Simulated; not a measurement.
Harmonic frequencies (cm⁻¹) at PBE0-D4/def2-TZVP from the program: 124, 130, 136, 148, 176, 177, 181, 407, 420, 600, 641, 766, 786, 830, 854, 1263, 1268, 1441, 1444, 1447, 1455, 3068, 3069, 3163, 3164, 3173, 3173.

Which molecule is it?
A. `C=[CH][Ge]([F])([F])[F]`
B. `[CH3][Ge]([CH3])([Cl])[Cl]`
C. `[CH3][Ge]([OH])([OH])[Cl]`
D. `[CH3][GeH]([SiH3])[Cl]`

B.

Wall times of runs on species here: PBE0-D4/def2-TZVP vibrational analysis (4 runs), 2.1 to 4.2 min each. They ran on 4 threads of Arm Neoverse V1 or Intel Xeon Platinum 8488C (where recorded). Some shared hosts; development build.
